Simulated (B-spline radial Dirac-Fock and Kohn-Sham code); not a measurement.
Ac 5s: cross section and angular parameters

System: the free actinium atom, configuration [Rn] 6d1 7s2; threshold 272.0 eV (tabulated edge). Method: Dirac-Hartree-Slater photoionisation with a Latter tail; cross sections with all multipoles, angular parameters from the dipole term and its interference with E2. Computed with a radial atomic solver.

For linearly polarised light dσ/dΩ = σ/(4π) [1 + β P₂(cos θ) + (δ + γ cos²θ) sin θ cos φ], with θ from the polarisation vector and φ the angle between the beam and the projection of the electron momentum on the plane normal to the polarisation.

| hν (eV) | σ (kb) | β | γ |
| --- | --- | --- | --- |
| 300 | 52.1 | 0.651 | 0.006 |
| 343 | 48.8 | 0.917 | 0.125 |
| 600 | 30.5 | 1.454 | 0.476 |
| 645 | 28.2 | 1.491 | 0.505 |
| 713 | 25.1 | 1.534 | 0.539 |
| 800 | 21.7 | 1.574 | 0.569 |
| 985 | 16.5 | 1.631 | 0.601 |
| 1240 | 12.1 | 1.685 | 0.616 |
| 1253.6 | 12.0 | 1.688 | 0.617 |
| 1640 | 8.09 | 1.736 | 0.604 |
| 1840 | 6.78 | 1.751 | 0.585 |
| 1890 | 6.50 | 1.754 | 0.580 |
| 2780 | 3.56 | 1.795 | 0.469 |
| 2984.4 | 3.18 | 1.802 | 0.442 |
| 3570 | 2.37 | 1.817 | 0.363 |
| 7010 | 0.737 | 1.858 | 0.003 |
| 7850 | 0.601 | 1.863 | -0.053 |
| 8480 | ? | ? | ? |
| 9251.7 | 0.443 | 1.870 | -0.122 |
| 11700 | 0.284 | 1.878 | -0.185 |
| 12000 | 0.271 | 1.878 | -0.188 |

Question: Give the values at 8480 eV.

Answer: σ = 0.521 kb, β = 1.867, γ = -0.088.
